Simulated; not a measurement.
Question: Name a neutral molecule of C, Si and H with size of the dipole moment (B3LYP/def2-TZVPP) between 0.55 and 0.85 D and LUMO energy (B3LYP/def2-TZVPP) between -0.60 and -0.30 eV (PBE0-D4/def2-TZVP geometry).

Answer: `C=C=C1C[SiH2]1` (0.74 D, -0.48 eV); `C[SiH]1C=C1` (0.67 D, -0.34 eV); `C1=C[SiH2]C1` (0.62 D, -0.37 eV); `C=C(C)[SiH3]` (0.78 D, -0.44 eV); `C=CC1C[SiH2]1` (0.78 D, -0.38 eV); `CC1[SiH2][SiH2]1` (0.56 D, -0.36 eV). Other molecules can fit too; these were computed, each in one conformer that needn't be the lowest.

B3LYP here is the variant with VWN-RPA as its local correlation; programs differ in this.

Wall times of runs on species here: PBE0-D4/def2-TZVP vibrational analysis (5 runs), 2.1 to 3.2 min each. They ran on 2 to 4 threads of various Arm Neoverse and Intel Xeon processors. Shared hosts; development build.
